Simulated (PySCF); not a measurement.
Isomers of C6H8P2, mass 142.010 u with the commonest isotopes. Computed with CAM-B3LYP/def2-SVPD in PySCF (dipole) on a GFN2-xTB geometry, gas phase. One conformer each, none proved a minimum here; rigid rotors.

Problem. Order these by out-of-plane moment Σ m c² = (Ia + Ib − Ic)/2, smallest first.
A. `CC1=CP=CP=C1C`
B. `[PH2:1][c:2]1[cH:3][cH:4][cH:5][cH:6][c:7]1[PH2:8]` with H–P1–C2–C3 96° and 3°, C6–C7–P8–H 3° and 96°
C. `[CH3:1][CH2:2][c:3]1[cH:4][p:5][cH:6][cH:7][p:8]1` with C1–C2–C3–C4 88°
D. `[CH:1]#[C:2][CH2:3]/[P:4]=[P:5]\[CH2:6][CH:7]=[CH2:8]` with C2–C3–P4–P5 70°, P4–P5–C6–C7 90°, P5–C6–C7–C8 107°

Solution. A (3.13 u·Å²), B (3.86 u·Å²), C (22.01 u·Å²), D (69.50 u·Å²).

Problem. Order these by radius of gyration √(Σ m r²/M), largest first.
A. `CC1=CP=CP=C1C`
B. `[CH:1]#[C:2][CH2:3]/[P:4]=[P:5]\[CH2:6][CH:7]=[CH2:8]` with C2–C3–P4–P5 70°, P4–P5–C6–C7 90°, P5–C6–C7–C8 107°
C. `[CH3:1][CH2:2][c:3]1[cH:4][p:5][cH:6][cH:7][p:8]1` with C1–C2–C3–C4 88°
D. `[PH2:1][c:2]1[cH:3][cH:4][cH:5][cH:6][c:7]1[PH2:8]` with H–P1–C2–C3 96° and 3°, C6–C7–P8–H 3° and 96° (1,2-phenylenebisphosphine)
E. `Cc1pccpc1C`

Solution. B (2.253 Å), C (2.101 Å), D (2.075 Å), A (2.050 Å), E (2.016 Å).

Problem. Order these by rotational constant B, largest first.
A. `Cc1pccpc1C`
B. `[CH:1]#[C:2][CH2:3]/[P:4]=[P:5]\[CH2:6][CH:7]=[CH2:8]` with C2–C3–P4–P5 70°, P4–P5–C6–C7 90°, P5–C6–C7–C8 107°
C. `[CH3:1][CH2:2][c:3]1[cH:4][p:5][cH:6][cH:7][p:8]1` with C1–C2–C3–C4 88°
D. `[PH2:1][c:2]1[cH:3][cH:4][cH:5][cH:6][c:7]1[PH2:8]` with H–P1–C2–C3 96° and 3°, C6–C7–P8–H 3° and 96° (1,2-phenylenebisphosphine)
E. `Cc1c(cpcp1)C`

Solution. A (1729 MHz), E (1421 MHz), D (1317 MHz), C (1166 MHz), B (966.5 MHz).

```tsv
SMILES	point group	Ia (u·Å²)	Ib (u·Å²)	Ic (u·Å²)	κ	μa (D)	μb (D)	μc (D)
C#CC/P=P\CC=C	C1	267.71	522.89	651.59	-0.66	0.35	1.87	0.57
CCc1cpccp1	C1	215.64	433.52	605.14	-0.56	0.60	0.13	0.03
Cc1cpcpc1C	Cs	244.13	355.53	593.40	-0.06	1.98	1.04	0.00
Pc1ccccc1P	C2	231.39	383.66	607.33	-0.28	1.48	0.00	0.00
Cc1pccpc1C	C2v	287.79	292.23	573.76	0.94	0.94	0.00	0.00
```

Time and hardware: 5 timed runs behind this (TDDFT CAM-B3LYP/def2-SVPD; inputs of 16 atoms) took 46 s to 4 min of wall time each (median 85 s), on one thread of various Arm Neoverse and Intel Xeon processors (where recorded). Some hosts were shared with other jobs, which can slow a run.
